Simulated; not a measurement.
The numbers below are computed, except where a source is named.
Q: These are the eigenvalues of the occupied orbitals of an atom or ion with whole-number occupations (eV). Code: a radial shooting solver on a logarithmic mesh with Libxc functionals. Model: Dirac Kohn-Sham, LDA (Slater exchange, Perdew-Wang correlation), spin-unpolarised, spherical densities, finite nucleus; Fermi nuclear charge, rms radius of each element as measured or else 0.836 A^(1/3) + 0.57 fm.

orbital  eigenvalue
1s1/2     -135046.6
2s1/2     -25879.00
2p1/2     -25053.57
2p3/2     -19793.39
3s1/2     -6689.750
3p1/2     -6303.510
3p3/2     -5071.698
3d3/2     -4457.241
3d5/2     -4216.715
4s1/2     -1791.484
4p1/2     -1612.314
4p3/2     -1280.735
4d3/2     -995.4395
4d5/2     -935.9049
4f5/2     -559.6990
4f7/2     -543.3761
5s1/2     -436.9325
5p1/2     -363.5252
5p3/2     -278.5278
5d3/2     -170.4413
5d5/2     -157.7377
6s1/2      -90.0628
6p1/2      -67.5027
6p3/2      -52.7907
5f5/2      -40.0640
5f7/2      -38.2284
7s1/2      -26.2148

Which element is it, and in what charge state? The configuration may be excited. Open shells, if any, fill j = l - 1/2 first.

A: Z = 98, californium, charge +3: Cf3+ in [Rn] 5f8 7s1. The list shows which subshells hold electrons but not how many an open one holds; the 1s level, -4962.9 hartree, gives Z - s = 99.6 by -(Z - s)^2/2, which with screening and relativity narrows Z to a few neighbours, and the depths of the outer levels then fix element, charge and occupations together.

Run time: the run behind this took 0.26 s (wall time) on one thread (processor not recorded).
